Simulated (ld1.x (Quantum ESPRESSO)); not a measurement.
# Before and after: TM potential for actinium

```
Element                 : actinium
Generator               : ld1.x (Quantum ESPRESSO) 7.5
Type                    : norm-conserving Troullier–Martins (Kleinman–Bylander form)
Functional              : PBE
Relativity              : scalar-relativistic
Frozen core             : [Xe] 4f14 5d10
Valence charge          : 11
Reference configuration : 5f0 6s2 6p6 6d1 7s1.5 7p0.5
Partial waves           : 6s (bound): rc 1.55 bohr; 6p (bound): rc 2.75 bohr; 6d (bound): rc 4.20 bohr; 5f (bound, empty): rc 1.90 bohr
Local potential         : all-electron potential smoothed inside 1.80 bohr (lloc = -2)
Core correction         : none
```

Occupied shells without a wave of their own: 7p, 7s. They enter only through the test configuration that unscreens the potential.

Change: all radii scaled by about 0.81 (s 1.26, p 2.24, d 3.42, f 1.54 bohr); local potential all-electron potential smoothed inside 1.46 bohr (lloc = -2).

Cutoffs: the cutoffs (Ry, on a coarse ladder) from which the occupation-weighted sum of valence levels, in a spherical-Bessel basis at the reference potential, stays within 10 and 1 mRy of its value at 400 Ry; they do not see the model core or the augmentation charge, which bear on the density cutoff. Errors are all-electron minus pseudo energies relative to the spin-unpolarised reference configuration.

Task: Predict the effect on cutoff, ghosts and configuration errors.

Result: The potential gets harder (45 Ry and 80 Ry → 100 Ry and 230 Ry); a bound ghost appears in s, which as a rule spoils a file; the miss of the reference levels goes from 0.10 to 0.39 eV; of the 6 tests that both files solve, the error grows in 5 and shrinks in 0 by more than 15 % and 0.3 meV (median size 72.5 → 220.4 meV). A smaller radius makes the pseudo-wave follow the all-electron one further in, where it bends more sharply, so more plane waves are needed. That the errors move this way runs against the usual rule that smaller radii transfer better.

| quantity | base | changed |
| --- | --- | --- |
| cutoff, loose | 45 Ry | 100 Ry |
| cutoff, tight | 80 Ry | 230 Ry |
| loose cutoff by channel (10 mRy a level) | s 40 Ry, p 8 Ry, d 6 Ry | s 80 Ry, p 15 Ry, d 6 Ry |
| bound ghosts | none | s |
| largest miss of a reference level, eV | 0.10 | 0.39 |
| tests counted (converged, no solver errors) | 6 of 7 | 6 of 7 |
| error for 5f0 6s2 6p6 6d1 7s2 7p0, meV [ΔE -1.40 eV] | +24 | -212 |
| error for 5f0 6s2 6p6 6d1 7s1 7p0, meV [ΔE 4.86 eV] | -110 | +196 |
| error for 5f0 6s2 6p6 6d1 7s0 7p0, meV [ΔE 16.11 eV] | -325 | +831 |
| error for 5f0 6s2 6p6 6d2 7s0 7p0, meV [ΔE 6.16 eV] | -224 | +625 |
| error for 5f0 6s2 6p6 6d1 7s1 7p1, meV [ΔE 1.44 eV] | -23 | +229 |
| error for 5f0 6s2 6p6 6d1 7s1.5 7p0, meV [ΔE 1.14 eV] | -35 | -34 |

Base: Tests not counted: 5f1 6s2 6p6 6d0 7s2 7p0 (solver errors, printed error -1250 eV). The 7p, 7s levels have no wave, so the channel is fitted at the deeper level alone: the likely source of the large errors. Changed file: Tests not counted: 5f1 6s2 6p6 6d0 7s2 7p0 (solver errors, printed error -519 eV). The 7p, 7s levels have no wave, so the channel is fitted at the deeper level alone: the likely source of the large errors. A true bound ghost makes a file unfit for plane-wave use even where its test errors are small: the radial tests pick states by their node count and pass the ghost by. Where a test does run into it, the solver fails or the error is huge.

Of two timed runs behind this, the shorter took 8.7 s of wall time and the longer 9 s, on one thread (processor not recorded).
